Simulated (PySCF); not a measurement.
Several molecules and their computed UV-vis stick spectra, shuffled. The calculation used TDDFT CAM-B3LYP/def2-SVPD, vertical, gas phase, core orbitals frozen in the response in PySCF. Geometries: GFN2-xTB; one conformer of each isolated species. Triplets are in the Tamm–Dancoff approximation.

A. `N#C[SiH2]S[SiH2][SiH2][SiH3]`
B. `Cc1ccnn1[SiH3]`
C. `CC[SiH2]O[SiH2][SiH2]F`
D. `C#C[SiH2]OCC(Cl)Cl`

Lowest singlet levels (six at most, fewer where fewer were computed) with oscillator strengths:

1. 6.49 eV (f 0.000); 6.55 eV (f 0.148); 6.65 eV (f 0.005); 6.79 eV (f 0.097); 6.91 eV (f 0.012); 7.18 eV (f 0.001); T1 4.48 eV
2. 5.93 eV (f 0.026); 6.66 eV (f 0.004); 7.25 eV (f 0.003); 7.32 eV (f 0.010); 7.38 eV (f 0.048); 7.68 eV (f 0.005); T1 5.28 eV
3. 5.92 eV (f 0.000); 6.32 eV (f 0.004); 6.48 eV (f 0.001); 7.17 eV (f 0.005); 7.22 eV (f 0.013); 7.26 eV (f 0.003); T1 5.02 eV
4. 5.45 eV (f 0.007); 5.92 eV (f 0.004); 6.03 eV (f 0.005); 6.43 eV (f 0.032); 6.71 eV (f 0.050); 6.72 eV (f 0.053); T1 5.07 eV

**Question.** Match each spectrum to its molecule.

**Answer.** 1 = B, 2 = C, 3 = D, 4 = A.
- A: S1 at 5.45 eV, HOMO→LUMO (95%); Löwdin shares by element: HOMO sulfur 63%, silicon 26% or more; LUMO silicon 30% or more, sulfur 18%, carbon 10% (atoms not listed hold the other 42%); HOMO -8.82 and LUMO -0.25 eV.
- B: S1 at 6.49 eV, HOMO→LUMO (92%); Löwdin shares by element: HOMO carbon 55% or more, nitrogen 27% or more (atoms not listed hold the other 18%); LUMO silicon 29%, carbon 16% or more, hydrogen 16% or more (atoms not listed hold the other 40%); HOMO -8.18 and LUMO 1.05 eV; point group Cs, 1 of its 6 listed states under f = 0.0005.
- C: S1 at 5.93 eV, HOMO→LUMO (80%), HOMO-1→LUMO (11%); Löwdin shares by element: HOMO silicon 28% or more, oxygen 21%, carbon 13% or more (atoms not listed hold the other 38%); LUMO silicon 53% or more, hydrogen 14% or more (atoms not listed hold the other 33%); HOMO -9.38 and LUMO -0.11 eV.
- D: S1 at 5.92 eV, HOMO→LUMO (75%); Löwdin shares by element: HOMO carbon 74% or more, silicon 9%, hydrogen 6% or more; LUMO carbon 41% or more, silicon 25%, hydrogen 6% or more (atoms not listed hold the other 28%); HOMO -9.89 and LUMO 0.29 eV.
C and D have S1 within 0.01 eV of each other; their strongest listed levels stand at 7.38 eV (f 0.048) and 7.22 eV (f 0.013).

Run times: 4 timed runs behind this (TDDFT CAM-B3LYP/def2-SVPD; inputs of 14 to 18 atoms) took 71 s to 2.5 min of wall time each, on one thread of Arm Neoverse N1. The hosts were shared with other jobs.
